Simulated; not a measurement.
`SC[SiH2][SbH2]` + `[CH3][AlH2]` → `[CH3][AlH][SiH2][SbH2]` + CH₃SH  (formal exchange of groups at the Si–C bond)

Calculated with an electronic-structure code (gas phase, PBE0-D4/def2-TZVP geometries, no zero-point term in ΔE). CCSD(T)/CBS adds triple-zeta CCSD(T) − MP2 to the extrapolated MP2 energy (def2 sets, frozen cores). This one scheme is used for every species. DFT in def2-TZVPP. Elements past krypton have def2 core potentials. For Sb outer-core shells are correlated without core-valence functions, which leaves a few kJ/mol of doubt a bond. One conformer a species, not always the lowest.

`SC[SiH2][SbH2]`:

```xyz
11

S    -0.200    1.376   -2.285
C    -0.659    0.443   -0.800
Si    0.854   -0.248    0.076
Sb    0.289   -1.519    2.247
H     0.685    2.199   -1.700
H    -1.278    1.047   -0.133
H    -1.277   -0.385   -1.153
H     1.582   -1.165   -0.839
H     1.758    0.883    0.426
H    -0.786   -0.274    2.714
H    -0.967   -2.358    1.446
```

`[CH3][AlH2]`:

Cartesian coordinates in Å:
```
C 0.428 0.617 0.487
Al -0.481 -0.750 -0.566
H 1.445 0.809 0.138
H -0.117 1.566 0.405
H 0.465 0.370 1.551
H -0.103 -0.981 -2.093
H -1.637 -1.632 0.078
```

`[CH3][AlH][SiH2][SbH2]`:

```xyz
12

C     0.005   -1.100    1.665
Al   -0.992   -0.140    0.283
Si   -0.062    1.853   -0.709
Sb    0.746   -0.025   -2.353
H    -0.121   -2.182    1.576
H     1.073   -0.875    1.627
H    -0.358   -0.808    2.656
H    -2.461   -0.510   -0.202
H    -0.841    2.803   -1.547
H     1.188    2.515   -0.249
H    -0.240   -1.155   -1.427
H     2.063   -0.376   -1.321
```

CH₃SH:

Z-matrix (Å, degrees):
```
C
S 1 1.806
H 1 1.089 2 111.5
H 1 1.089 2 111.5 3 -123.8
H 1 1.090 2 106.2 3 118.1
H 2 1.342 1 97.1 3 61.9
```

CCSD(T)/CBS gives -33.8 kJ/mol.

Question: Another level gave -41.9 kJ/mol. Which?
A. PBE-D4/def2-TZVPP
B. HF/def2-TZVPP
C. CCSD/def2-TZVPP
D. r2SCAN/def2-TZVPP

Answer: D. r2SCAN -41.9, CCSD/def2-TZVPP -28.2, PBE-D4 -50.5, HF/def2-TZVPP -6.6 kJ/mol.

Largest T1 diagnostic among the species: 0.014.

From PBE to PBE0 (25 % exact exchange), in def2-TZVPP and without D4, ΔE moves by +4.8 kJ/mol. In def2-TZVPP, CCSD(T) changes the Hartree–Fock value by −26.2 kJ/mol (the triples alone add −4.5 kJ/mol) and MP2 changes it by −20.5 kJ/mol.

CCSD(T)/CBS has its own doubt, a few kJ/mol and more with outer-core shells, so smaller differences from it don't rank the levels.

Wall-clock times of runs on species here (6 to 12 atoms): PBE-D4/def2-TZVPP single point (4 runs), 0.4 to 3.4 s each; PBE0-D4/def2-TZVPP single point (4 runs), 0.35 to 4.4 s each; PBE0-D4/def2-TZVP relaxation (4 runs), 2.7 to 36 s each; PBE0-D4/def2-TZVP vibrational analysis (3 runs), 7.5 s to 3.7 min each; CCSD(T)/def2-TZVPP single point (4 runs), 1.4 s to 4.8 min each. They ran on 2 to 4 threads of Arm Neoverse V1 or Intel Xeon 6975P-C (where recorded). Some hosts were shared, and the program was a development build.
